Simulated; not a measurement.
Species: Db6+. Configuration: [Rn] 5f13.

All-electron calculation, Dirac Kohn-Sham, BLYP, spin-unpolarised, spherical densities, finite nucleus; open shells fill j = l - 1/2 first; Fermi nuclear charge, rms radius 5.96 fm (estimated from 0.836 A^(1/3) + 0.57 fm). Program: a radial shooting solver on a logarithmic mesh with Libxc functionals.

Energy parts (eV):
| part | energy |
|---|---|
| total | -1080648.07 |
| kinetic | 1445467.43 |
| electron-nucleus | -2895659.38 |
| Hartree | 386311.04 |
| exchange-correlation | -16767.15 |

Orbitals (lengths in bohr, moments of r in powers of bohr; r(90%) holds 90 % of the orbital's charge):
1s1/2: occ. 2; eigenvalue (eV) -161162.4; r(90%) 0.0208
2s1/2: occ. 2; eigenvalue (eV) -31814.31; r(90%) 0.0729
2p1/2: occ. 2; eigenvalue (eV) -30895.02; r(90%) 0.0621
2p3/2: occ. 4; eigenvalue (eV) -23322.01; r(90%) 0.0783
3s1/2: occ. 2; eigenvalue (eV) -8413.917; r(90%) 0.177
3p1/2: occ. 2; eigenvalue (eV) -7975.728; r(90%) 0.169
3p3/2: occ. 4; eigenvalue (eV) -6172.001; r(90%) 0.199
3d3/2: occ. 4; eigenvalue (eV) -5484.450; r(90%) 0.177
3d5/2: occ. 6; eigenvalue (eV) -5152.460; r(90%) 0.185
4s1/2: occ. 2; eigenvalue (eV) -2360.881; r(90%) 0.368
4p1/2: occ. 2; eigenvalue (eV) -2152.052; r(90%) 0.367
4p3/2: occ. 4; eigenvalue (eV) -1651.771; r(90%) 0.423
4d3/2: occ. 4; eigenvalue (eV) -1324.219; r(90%) 0.423
4d5/2: occ. 6; eigenvalue (eV) -1238.290; r(90%) 0.438
4f5/2: occ. 6; eigenvalue (eV) -806.8847; r(90%) 0.425
4f7/2: occ. 8; eigenvalue (eV) -782.3410; r(90%) 0.432
5s1/2: occ. 2; eigenvalue (eV) -622.5320; r(90%) 0.727
5p1/2: occ. 2; eigenvalue (eV) -533.0777; r(90%) 0.750
5p3/2: occ. 4; eigenvalue (eV) -397.4351; r(90%) 0.867
5d3/2: occ. 4; eigenvalue (eV) -266.6680; r(90%) 0.952
5d5/2: occ. 6; eigenvalue (eV) -246.8208; r(90%) 0.991
5f5/2: occ. 6; eigenvalue (eV) -98.2448; r(90%) 1.32
5f7/2: occ. 7; eigenvalue (eV) -94.7277; r(90%) 1.35
6s1/2: occ. 2; eigenvalue (eV) -154.8657; r(90%) 1.54
6p1/2: occ. 2; eigenvalue (eV) -125.4692; r(90%) 1.68
6p3/2: occ. 4; eigenvalue (eV) -100.1440; r(90%) 1.98

The highest occupied level is 5f7/2 at -94.728 eV. Summed over all electrons, <r^2> = 37.36 bohr^2, which gives a Langevin (diamagnetic) susceptibility term of -29.6 x 10^-6 cm^3/mol. The density falls to 0.001 e/bohr^3 at r = 2.84 bohr.

Timing: the run behind this took 0.18 s on one thread (processor not recorded).
